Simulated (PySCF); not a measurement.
In(PH3)Et3, C6H18InP.
Geometry (PBE0-D3(BJ)/def2-SVP, Å), atoms numbered from 1 in this order:
```
atom  x, y, z in Å
In1   -0.0025   -0.0266   -0.7131
P2    -0.0134    0.0546    2.1706
H3    -1.0488    0.7604    2.8411
H4     1.0700    0.6242    2.8927
H5    -0.1092   -1.1425    2.9309
C6     2.1884   -0.0365   -0.8597
C7     2.8528   -1.2134   -0.1560
H8     2.5633    0.9215   -0.4613
H9     2.4495   -0.0347   -1.9325
H10    3.9549   -1.1937   -0.2355
H11    2.6180   -1.2372    0.9229
H12    2.5187   -2.1801   -0.5671
C13   -1.0884    1.8759   -0.8848
C14   -0.3575    3.0616   -0.2676
H15   -2.0838    1.7457   -0.4271
H16   -1.2738    2.0559   -1.9581
H17   -0.9193    4.0088   -0.3607
H18   -0.1674    2.9162    0.8107
H19    0.6270    3.2261   -0.7355
C20   -1.1164   -1.9172   -0.7975
C21   -2.4937   -1.8557   -0.1493
H22   -0.4956   -2.6994   -0.3283
H23   -1.2033   -2.2044   -1.8595
H24   -3.0331   -2.8192   -0.1960
H25   -2.4374   -1.5817    0.9191
H26   -3.1405   -1.1025   -0.6283
```

Method used: PBE0-D3(BJ)/def2-SVP geometry optimisation, gas phase, def2 core potentials past Kr in PySCF.

Q: Which atoms are bound to In1, and at what distances?

A: 4 atoms: C6 2.196 Å, C20 2.196 Å, C13 2.197 Å, P2 2.885 Å. The nearest atom not counted as bound is H9, at 2.74 Å (others tie with it).

Q: List the angles at In1.

A: 
| angle | degrees | distance of the outer atoms (Å) |
| --- | --- | --- |
| C6–In1–C20 | 120.0 | 3.80 |
| C6–In1–C13 | 119.5 | 3.79 |
| C13–In1–C20 | 119.5 | 3.79 |
| P2–In1–C6 | 94.1 | 3.75 |
| P2–In1–C20 | 93.5 | 3.73 |
| P2–In1–C13 | 93.0 | 3.72 |

Q: Describe the arrangement about In1 in numbers.

A: Angles from 93.0° to 120.0°; τ4 = (360° − α − β)/141° = 0.86 with α and β the two widest (0 for a square, 1 for a tetrahedron).

Q: What are the other bond lengths?

A: P2–H3, P2–H4, P2–H5 1.421 Å; C6–C7, C13–C14, C20–C21 1.524 Å; C6–H8 and 5 like bonds 1.104 Å; C7–H10 and 8 like bonds 1.104 Å.

Q: Give some angles away from the centre.

A: In1–C6–C7 114.1°.

Charge 0, singlet. No PBE0-D3(BJ)/def2-SVP frequencies stand behind this structure, so it isn't proved a minimum.

One conformer stands for the species.

The PBE0-D3(BJ)/def2-SVP geometry optimisation behind this (26 atoms in its input) needed 5.5 min (wall time) on one thread of Arm Neoverse V1, with a peak memory of 1.1 GiB. The host was shared, so the time is rough.
